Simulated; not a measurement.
`C[CH2][AlH][OH]` → `CC[O][AlH2]`  (isomerisation)

Program: an electronic-structure code. Geometries: PBE0-D4/def2-TZVP. ΔE: electronic, gas phase. CCSD(T)/CBS is the MP2 limit (def2-TZVPP, def2-QZVPP) plus CCSD(T) − MP2 in def2-TZVPP, frozen cores. DFT in def2-TZVPP. B3LYP here is the variant with VWN-RPA as its local correlation; programs differ in this. Each species was taken in one conformer, which may not be the lowest.

```csv
level,ΔE (kJ/mol),difference from CCSD(T)/CBS
LDA (SPW92),68.8,-6.4
PBE-D4,72.5,-2.7
revPBE-D4,70.0,-5.2
PBE0-D4,72.5,-2.7
B3LYP-D4,66.6,-8.6
r2SCANh-D4,73.1,-2.1
r2SCAN0-D4,73.2,-2.0
ωB97X-V,66.0,-9.2
PBE,72.3,-2.9
revPBE,72.8,-2.4
B3LYP,66.3,-8.9
LC-ωPBE,72.4,-2.8
CCSD/def2-SVP,51.8,-23.4
MP2/def2-TZVPP,77.9,2.7
SCS-MP2/def2-TZVPP,70.1,-5.1
MP2/CBS(def2),82.0,6.8
CCSD(T)/CBS,75.2,0
```

Largest T1 diagnostic among the species: 0.012.

In def2-TZVPP, CCSD(T) changes the Hartree–Fock value by +17.7 kJ/mol (the triples alone add +1.4 kJ/mol) and MP2 changes it by +24.5 kJ/mol. Leaving LDA and LC-ωPBE aside and taking each functional with its dispersion term where it has one, the values, not all of them listed here, spread over 13.3 kJ/mol, from B97M-V to PBE-QIDH. LDA lies −3.5 kJ/mol from PBE without D4.

CCSD(T)/CBS has its own doubt, a few kJ/mol and more with outer-core shells, so smaller differences from it don't rank the levels.

Wall times of runs on species here (11 atoms): revPBE-D4/def2-TZVPP single point (2 runs), 1.9 to 2.9 s each; r2SCAN0-D4/def2-TZVPP single point (2 runs), 3.3 to 7 s each; B97M-V/def2-TZVPP single point (2 runs), 5.5 to 15 s each; PBE0-D4/def2-TZVP vibrational analysis (2 runs), 1.8 to 3.3 min each. They ran on 2 threads (processor not recorded). The program was a development build.
